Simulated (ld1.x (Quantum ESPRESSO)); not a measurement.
# Np RRKJ: all-electron and pseudo phase curves

ld1.x (Quantum ESPRESSO) 7.5 input, shortened:

```
&input
   title='Np', zed=93., rel=2, dft='PZ', iswitch=3,
   config='[Rn] 5f4 6d1 7s2 7p0', rel_dist='average'
 /
 &inputp
   pseudotype=2, tm=.false., rho0=0.001, lloc=0,
   nlcc=.true., rcore=0.80
 /
4
6P  2  1   6.00   0.00  2.30  2.30  0.0
5D  3  2  10.00   0.00  0.95  0.95  0.0
5F  4  3   4.00   0.00  1.80  1.80  0.0
6S  1  0   2.00   0.00  1.90  1.90  0.0
 &test
   configts(1)='5d10 5f4 6s2 6p6 6d1 7s2 7p0'
 /
```

Open shells are filled in proportion to 2j + 1 (rel_dist='average').

Occupied shells without a wave of their own: 6d, 7s. They enter only through the test configuration that unscreens the potential, and ld1.x also counts them in the model core charge.

The phase is arctan(r·u′/u) with u = r·R(r), unwrapped; energies in Ry, scanned from -10 to 5 Ry. A pole is an energy at which the radial function vanishes at the test radius. The pseudo phase is shifted by a multiple of π to meet the all-electron one at the reference energy, and phase errors are pseudo minus all-electron; the curves can meet again beyond the range given. Levels narrower than the energy grid can be missing from the lists of poles.

For each channel, where are the poles, and over which energies does the pseudopotential scatter like the atom?

```csv
channel,radius (bohr),reference energy (Ry),"poles, all-electron","poles, pseudo",unbroken range about the reference energy with phases within 0.05 rad,phase error 1 Ry above the reference energy (rad)
s,2.49,-3.67,-3.38,"-3.38, 3.76",below -0.5,-0.003
p1/2,2.49,-2.31,-1.79,-1.79,below 1.2,-0.002
p3/2,2.49,-1.60,-0.67,-0.68,below 1.7,-0.003
d3/2,2.49,-8.04,"-8.02, 1.99","-8.02, 2.51",below -0.9,-0.000
d5/2,2.49,-7.39,"-7.36, 2.24","-7.36, 2.69",below -0.7,-0.000
f5/2,2.49,-0.36,-0.09,-0.09,below 2.3,+0.001
f7/2,2.49,-0.28,0.01,0.01,below 2.4,+0.001
```

An occupied level of the Bessel-basis test differs from the generator's by 1.04 Ry, so cutoffs and ghosts were not judged. The potential misses its own reference levels by up to 0.5 eV. ld1.x takes every shell without a wave as core, so the model core holds the 6d, 7s electrons as well and exchange and correlation see them twice. This cancels in the reference configuration, but the file is broken for other ones, and its errors say nothing about a proper core correction.

Phases in the p1/2 channel:

| E (Ry) | all-electron | pseudo |
| --- | --- | --- |
| -10.00 | 1.433 | 1.433 |
| -9.52 | 1.428 | 1.428 |
| -9.04 | 1.424 | 1.424 |
| -8.56 | 1.419 | 1.418 |
| -8.08 | 1.413 | 1.413 |
| -7.60 | 1.406 | 1.406 |
| -7.12 | 1.399 | 1.398 |
| -6.64 | 1.390 | 1.389 |
| -6.16 | 1.379 | 1.379 |
| -5.68 | 1.366 | 1.366 |
| -5.20 | 1.350 | 1.349 |
| -4.72 | 1.327 | 1.327 |
| -4.24 | 1.295 | 1.294 |
| -3.76 | 1.239 | 1.238 |
| -3.28 | 1.117 | 1.114 |
| -2.80 | 0.567 | 0.561 |
| -2.32 | -1.228 | -1.228 |
| -1.84 | -1.555 | -1.556 |
| -1.36 | -1.659 | -1.661 |
| -0.88 | -1.722 | -1.726 |
| -0.40 | -1.775 | -1.781 |
| 0.08 | -1.832 | -1.842 |
| 0.56 | -1.904 | -1.922 |
| 1.04 | -2.013 | -2.047 |
| 1.52 | -2.207 | -2.285 |
| 2.00 | -2.623 | -2.821 |
| 2.48 | -3.413 | -3.657 |
| 2.96 | -4.030 | -4.149 |
| 3.44 | -4.308 | -4.367 |
| 3.92 | -4.447 | -4.481 |
| 4.40 | -4.529 | -4.551 |
| 4.88 | -4.583 | -4.599 |

Run time: the calculation behind this needed 4.7 s of wall time on one thread (processor not recorded).
